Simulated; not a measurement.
Geometry optimisation of C₁₂H₈ClI⁻ (relaxed from a model of dibenziodolium chloride, whose bonding it doesn't keep).

```yaml
crystal:
  periodic: [false, false, false]
  atoms:
    - {symbol: Cl, position_ang: [-2.726737, -0.162100, -0.536388]}
    - {symbol: C, position_ang: [-0.645295, 3.066638, -1.682081]}
    - {symbol: C, position_ang: [0.650100, 2.766648, -1.251887]}
    - {symbol: C, position_ang: [0.901254, 1.560935, -0.594327]}
    - {symbol: C, position_ang: [-0.127526, 0.638503, -0.347860]}
    - {symbol: C, position_ang: [-1.420077, 0.959357, -0.799805]}
    - {symbol: C, position_ang: [-1.685222, 2.162251, -1.459414]}
    - {symbol: I, position_ang: [-0.876026, 0.717140, 2.899627]}
    - {symbol: C, position_ang: [-0.079014, -0.847329, 1.713945]}
    - {symbol: C, position_ang: [0.211297, -2.066902, 2.333210]}
    - {symbol: C, position_ang: [0.754451, -3.110475, 1.579785]}
    - {symbol: C, position_ang: [1.009100, -2.932721, 0.217951]}
    - {symbol: C, position_ang: [0.715542, -1.710630, -0.388316]}
    - {symbol: C, position_ang: [0.162656, -0.645495, 0.343626]}
    - {symbol: H, position_ang: [-0.852640, 4.009322, -2.196538]}
    - {symbol: H, position_ang: [1.466763, 3.472473, -1.426299]}
    - {symbol: H, position_ang: [1.910690, 1.321132, -0.247183]}
    - {symbol: H, position_ang: [-2.703433, 2.375409, -1.793028]}
    - {symbol: H, position_ang: [0.015880, -2.199177, 3.399876]}
    - {symbol: H, position_ang: [0.978254, -4.064297, 2.066166]}
    - {symbol: H, position_ang: [1.435112, -3.746658, -0.375153]}
    - {symbol: H, position_ang: [0.904860, -1.564044, -1.455937]}
basis:
  gaussian: {orbitals: def2-SVP}
total_charge: -1
magnetization: {spin_polarized: true, initial_magnetization: 1}
hamiltonian: {xc: r2scan, dispersion: d4}
scf: {lower_state_search: "off"}
output: {orbitals: {seedname: orbitals}}
relax: {f_tol: 0.03, max_steps: 70}
```

```sh
$ dft run in.yaml --threads 4 --pin off --events-out ev --progress --plain --max-ram 9574MiB
```

Output, abridged:

```
Functional definition: r2SCAN
mean field -33179.42390353 eV, -1219.3213386335 hartree, gradient 6.9e-6 eV, S^2 0.758248; 0 other end points of the search recorded, 0 dependent functions left out
relax step   1: F+E_penalty+E_count = -33179.71510360 eV  Δ(F+E_penalty+E_count) = +0.000e0 eV  max|allowed force component| = 1.162e0 eV/Å  Δτ_max = 0.0000 Å  (44 SCF iters, accepted)
mean field -33179.76822334 eV, -1219.3339921530 hartree, gradient 2.6e-6 eV, S^2 0.757426; 0 other end points of the search recorded, 0 dependent functions left out
relax step   2: F+E_penalty+E_count = -33180.05654390 eV  Δ(F+E_penalty+E_count) = -3.414e-1 eV  max|allowed force component| = 8.743e-1 eV/Å  Δτ_max = 0.1930 Å  (41 SCF iters, accepted)
mean field -33180.03177950 eV, -1219.3436776633 hartree, gradient 2.5e-6 eV, S^2 0.758463; 0 other end points of the search recorded, 0 dependent functions left out
relax step   3: F+E_penalty+E_count = -33180.31694720 eV  Δ(F+E_penalty+E_count) = -2.604e-1 eV  max|allowed force component| = 8.713e-1 eV/Å  Δτ_max = 0.1923 Å  (42 SCF iters, accepted)
mean field -33180.22357556 eV, -1219.3507260384 hartree, gradient 1.9e-6 eV, S^2 0.760935; 0 other end points of the search recorded, 0 dependent functions left out
relax step   4: F+E_penalty+E_count = -33180.50537758 eV  Δ(F+E_penalty+E_count) = -1.884e-1 eV  max|allowed force component| = 5.858e-1 eV/Å  Δτ_max = 0.1951 Å  (41 SCF iters, accepted)
mean field -33180.27083665 eV, -1219.3524628514 hartree, gradient 3.0e-6 eV, S^2 0.762310; 0 other end points of the search recorded, 0 dependent functions left out
relax step   5: F+E_penalty+E_count = -33180.54967022 eV  Δ(F+E_penalty+E_count) = -4.429e-2 eV  max|allowed force component| = 4.495e-1 eV/Å  Δτ_max = 0.1998 Å  (33 SCF iters, accepted)
mean field -33180.28895245 eV, -1219.3531285951 hartree, gradient 4.0e-6 eV, S^2 0.762258; 0 other end points of the search recorded, 0 dependent functions left out
relax step   6: F+E_penalty+E_count = -33180.56682036 eV  Δ(F+E_penalty+E_count) = -1.715e-2 eV  max|allowed force component| = 9.924e-2 eV/Å  Δτ_max = 0.0886 Å  (27 SCF iters, accepted)
mean field -33180.29159243 eV, -1219.3532256123 hartree, gradient 3.5e-6 eV, S^2 0.762403; 0 other end points of the search recorded, 0 dependent functions left out
relax step   7: F+E_penalty+E_count = -33180.56958211 eV  Δ(F+E_penalty+E_count) = -2.762e-3 eV  max|allowed force component| = 1.110e-1 eV/Å  Δτ_max = 0.0608 Å  (29 SCF iters, accepted)
mean field -33180.29388027 eV, -1219.3533096891 hartree, gradient 3.7e-6 eV, S^2 0.762529; 0 other end points of the search recorded, 0 dependent functions left out
relax step   8: F+E_penalty+E_count = -33180.57200309 eV  Δ(F+E_penalty+E_count) = -2.421e-3 eV  max|allowed force component| = 8.757e-2 eV/Å  Δτ_max = 0.0788 Å  (29 SCF iters, accepted)
mean field -33180.29775555 eV, -1219.3534521028 hartree, gradient 2.6e-6 eV, S^2 0.762625; 0 other end points of the search recorded, 0 dependent functions left out
relax step   9: F+E_penalty+E_count = -33180.57603942 eV  Δ(F+E_penalty+E_count) = -4.036e-3 eV  max|allowed force component| = 8.030e-2 eV/Å  Δτ_max = 0.1952 Å  (31 SCF iters, accepted)
mean field -33180.30203277 eV, -1219.3536092877 hartree, gradient 1.5e-6 eV, S^2 0.762466; 0 other end points of the search recorded, 0 dependent functions left out
relax step  10: F+E_penalty+E_count = -33180.58037830 eV  Δ(F+E_penalty+E_count) = -4.339e-3 eV  max|allowed force component| = 7.622e-2 eV/Å  Δτ_max = 0.1951 Å  (34 SCF iters, accepted)
mean field -33180.30749934 eV, -1219.3538101804 hartree, gradient 2.6e-6 eV, S^2 0.762059; 0 other end points of the search recorded, 0 dependent functions left out
relax step  11: F+E_penalty+E_count = -33180.58584470 eV  Δ(F+E_penalty+E_count) = -5.466e-3 eV  max|allowed force component| = 5.641e-2 eV/Å  Δτ_max = 0.1951 Å  (32 SCF iters, accepted)
mean field -33180.31279947 eV, -1219.3540049569 hartree, gradient 2.7e-6 eV, S^2 0.761467; 0 other end points of the search recorded, 0 dependent functions left out
relax step  12: F+E_penalty+E_count = -33180.59108095 eV  Δ(F+E_penalty+E_count) = -5.236e-3 eV  max|allowed force component| = 5.984e-2 eV/Å  Δτ_max = 0.1953 Å  (32 SCF iters, accepted)
mean field -33180.31615264 eV, -1219.3541281835 hartree, gradient 2.3e-6 eV, S^2 0.760799; 0 other end points of the search recorded, 0 dependent functions left out
relax step  13: F+E_penalty+E_count = -33180.59431403 eV  Δ(F+E_penalty+E_count) = -3.233e-3 eV  max|allowed force component| = 1.258e-1 eV/Å  Δτ_max = 0.1942 Å  (32 SCF iters, accepted)
mean field -33180.31836574 eV, -1219.3542095135 hartree, gradient 2.7e-6 eV, S^2 0.760360; 0 other end points of the search recorded, 0 dependent functions left out
relax step  14: F+E_penalty+E_count = -33180.59636800 eV  Δ(F+E_penalty+E_count) = -2.054e-3 eV  max|allowed force component| = 3.452e-2 eV/Å  Δτ_max = 0.1902 Å  (31 SCF iters, accepted)
mean field -33180.31566812 eV, -1219.3541103777 hartree, gradient 4.0e-6 eV, S^2 0.760003; 0 other end points of the search recorded, 0 dependent functions left out
relax step  15: F+E_penalty+E_count = -33180.59510452 eV  Δ(F+E_penalty+E_count) = +1.263e-3 eV  max|allowed force component| = 7.092e-2 eV/Å  Δτ_max = 0.0564 Å  (29 SCF iters, rejected (line search))
mean field -33180.31910259 eV, -1219.3542365921 hartree, gradient 2.8e-6 eV, S^2 0.760447; 0 other end points of the search recorded, 0 dependent functions left out
relax step  16: F+E_penalty+E_count = -33180.59723358 eV  Δ(F+E_penalty+E_count) = -8.656e-4 eV  max|allowed force component| = 5.140e-2 eV/Å  Δτ_max = 0.0281 Å  (29 SCF iters, accepted)
mean field -33180.32121362 eV, -1219.3543141710 hartree, gradient 3.7e-6 eV, S^2 0.760258; 0 other end points of the search recorded, 0 dependent functions left out
relax step  17: F+E_penalty+E_count = -33180.59935455 eV  Δ(F+E_penalty+E_count) = -2.121e-3 eV  max|allowed force component| = 3.423e-2 eV/Å  Δτ_max = 0.0648 Å  (26 SCF iters, accepted)
mean field -33180.32767187 eV, -1219.3545515075 hartree, gradient 2.6e-6 eV, S^2 0.760159; 0 other end points of the search recorded, 0 dependent functions left out
relax step  18: F+E_penalty+E_count = -33180.60531566 eV  Δ(F+E_penalty+E_count) = -5.961e-3 eV  max|allowed force component| = 7.352e-2 eV/Å  Δτ_max = 0.1472 Å  (31 SCF iters, accepted)
mean field -33180.33704523 eV, -1219.3548959720 hartree, gradient 2.1e-6 eV, S^2 0.760140; 0 other end points of the search recorded, 0 dependent functions left out
relax step  19: F+E_penalty+E_count = -33180.61393954 eV  Δ(F+E_penalty+E_count) = -8.624e-3 eV  max|allowed force component| = 1.657e-1 eV/Å  Δτ_max = 0.1960 Å  (31 SCF iters, accepted)
mean field -33180.35308305 eV, -1219.3554853509 hartree, gradient 2.2e-6 eV, S^2 0.760759; 0 other end points of the search recorded, 0 dependent functions left out
relax step  20: F+E_penalty+E_count = -33180.62827161 eV  Δ(F+E_penalty+E_count) = -1.433e-2 eV  max|allowed force component| = 2.787e-1 eV/Å  Δτ_max = 0.1953 Å  (33 SCF iters, accepted)
mean field -33180.37686886 eV, -1219.3563594633 hartree, gradient 1.9e-6 eV, S^2 0.761416; 0 other end points of the search recorded, 0 dependent functions left out
relax step  21: F+E_penalty+E_count = -33180.65080404 eV  Δ(F+E_penalty+E_count) = -2.253e-2 eV  max|allowed force component| = 3.513e-1 eV/Å  Δτ_max = 0.1262 Å  (32 SCF iters, accepted)
mean field -33180.41572337 eV, -1219.3577873404 hartree, gradient 2.1e-6 eV, S^2 0.762492; 0 other end points of the search recorded, 0 dependent functions left out
relax step  22: F+E_penalty+E_count = -33180.68752089 eV  Δ(F+E_penalty+E_count) = -3.672e-2 eV  max|allowed force component| = 4.704e-1 eV/Å  Δτ_max = 0.1913 Å  (34 SCF iters, accepted)
mean field -33180.43541736 eV, -1219.3585110812 hartree, gradient 3.2e-6 eV, S^2 0.763128; 0 other end points of the search recorded, 0 dependent functions left out
relax step  23: F+E_penalty+E_count = -33180.70551436 eV  Δ(F+E_penalty+E_count) = -1.799e-2 eV  max|allowed force component| = 5.237e-1 eV/Å  Δτ_max = 0.1951 Å  (33 SCF iters, accepted)
mean field -33180.45643106 eV, -1219.3592833202 hartree, gradient 2.8e-6 eV, S^2 0.763661; 0 other end points of the search recorded, 0 dependent functions left out
relax step  24: F+E_penalty+E_count = -33180.72529478 eV  Δ(F+E_penalty+E_count) = -1.978e-2 eV  max|allowed force component| = 5.017e-1 eV/Å  Δτ_max = 0.1982 Å  (31 SCF iters, accepted)
mean field -33180.47478787 eV, -1219.3599579207 hartree, gradient 4.3e-6 eV, S^2 0.763499; 0 other end points of the search recorded, 0 dependent functions left out
relax step  25: F+E_penalty+E_count = -33180.74349859 eV  Δ(F+E_penalty+E_count) = -1.820e-2 eV  max|allowed force component| = 3.196e-1 eV/Å  Δτ_max = 0.0274 Å  (27 SCF iters, accepted)
mean field -33180.48459545 eV, -1219.3603183427 hartree, gradient 1.6e-6 eV, S^2 0.763386; 0 other end points of the search recorded, 0 dependent functions left out
relax step  26: F+E_penalty+E_count = -33180.75325823 eV  Δ(F+E_penalty+E_count) = -9.760e-3 eV  max|allowed force component| = 7.422e-2 eV/Å  Δτ_max = 0.0639 Å  (32 SCF iters, accepted)
mean field -33180.48725086 eV, -1219.3604159269 hartree, gradient 4.0e-6 eV, S^2 0.763448; 0 other end points of the search recorded, 0 dependent functions left out
relax step  27: F+E_penalty+E_count = -33180.75538892 eV  Δ(F+E_penalty+E_count) = -2.131e-3 eV  max|allowed force component| = 3.609e-2 eV/Å  Δτ_max = 0.0394 Å  (28 SCF iters, accepted)
mean field -33180.48818590 eV, -1219.3604502891 hartree, gradient 3.4e-6 eV, S^2 0.763495; 0 other end points of the search recorded, 0 dependent functions left out
relax step  28: F+E_penalty+E_count = -33180.75604459 eV  Δ(F+E_penalty+E_count) = -6.557e-4 eV  max|allowed force component| = 1.786e-2 eV/Å  Δτ_max = 0.0336 Å  (29 SCF iters, accepted)
Total energy: -33180.75605997 eV, -1219.3702944798 hartree
Atom 0 at    -2.274351    -0.578911    -1.906915 Å, force     0.011447     0.006019    -0.000320 eV/Å
Atom 1 at    -0.673862     3.080107    -1.680760 Å, force    -0.003794     0.002576    -0.008884 eV/Å
Atom 2 at     0.287563     2.953770    -0.673688 Å, force     0.001813     0.006966     0.011218 eV/Å
Atom 3 at     0.500317     1.720403    -0.062140 Å, force     0.008018    -0.001661    -0.004995 eV/Å
Atom 4 at    -0.221705     0.564355    -0.427867 Å, force    -0.000775    -0.001430     0.007469 eV/Å
Atom 5 at    -1.201791     0.734145    -1.427296 Å, force    -0.014252     0.000617     0.005502 eV/Å
Atom 6 at    -1.427878     1.966316    -2.051629 Å, force     0.002208     0.000056    -0.006918 eV/Å
Atom 7 at     0.752715     1.433895     3.659795 Å, force     0.001399     0.000747    -0.000014 eV/Å
Atom 8 at     0.377468    -0.724453     1.638857 Å, force     0.002318    -0.015030     0.005542 eV/Å
Atom 9 at     0.699087    -1.903616     2.301502 Å, force    -0.008060     0.016479     0.010783 eV/Å
Atom 10 at     0.771437    -3.108120     1.588640 Å, force    -0.003544    -0.017860    -0.013444 eV/Å
Atom 11 at     0.530515    -3.113990     0.208162 Å, force     0.000640    -0.007131     0.007066 eV/Å
Atom 12 at     0.194127    -1.929064    -0.448237 Å, force     0.003686     0.005451    -0.005029 eV/Å
Atom 13 at     0.094688    -0.711881     0.265953 Å, force     0.000214     0.009396    -0.014210 eV/Å
Atom 14 at    -0.853365     4.043430    -2.168888 Å, force    -0.000826     0.000018    -0.000032 eV/Å
Atom 15 at     0.869483     3.821566    -0.348369 Å, force    -0.004164    -0.008252    -0.001914 eV/Å
Atom 16 at     1.222821     1.621592     0.754056 Å, force    -0.005130     0.001322    -0.003063 eV/Å
Atom 17 at    -2.209283     2.038166    -2.812349 Å, force     0.003263    -0.000497     0.003219 eV/Å
Atom 18 at     0.903392    -1.878642     3.378431 Å, force     0.005063     0.001797    -0.001636 eV/Å
Atom 19 at     1.026045    -4.042465     2.104605 Å, force     0.002373    -0.000639    -0.000585 eV/Å
Atom 20 at     0.609587    -4.045769    -0.362634 Å, force     0.000021     0.004714     0.003548 eV/Å
Atom 21 at     0.022979    -1.940855    -1.529257 Å, force    -0.001919    -0.003659     0.006696 eV/Å
Dipole moment:    -0.232155    -0.176346    -1.315760 e Å
Checks for a lower state left out: stability, starts, cluster_reference, orbital_swaps, neighbouring_geometries, increment
```

Hardware: 4 threads of Arm Neoverse V1 on a shared host. Wall time 6.9 min.

In the def2 sets I takes a core potential; there is no spin–orbit coupling. In the doublet geometry the species has come apart into loosely held pieces.
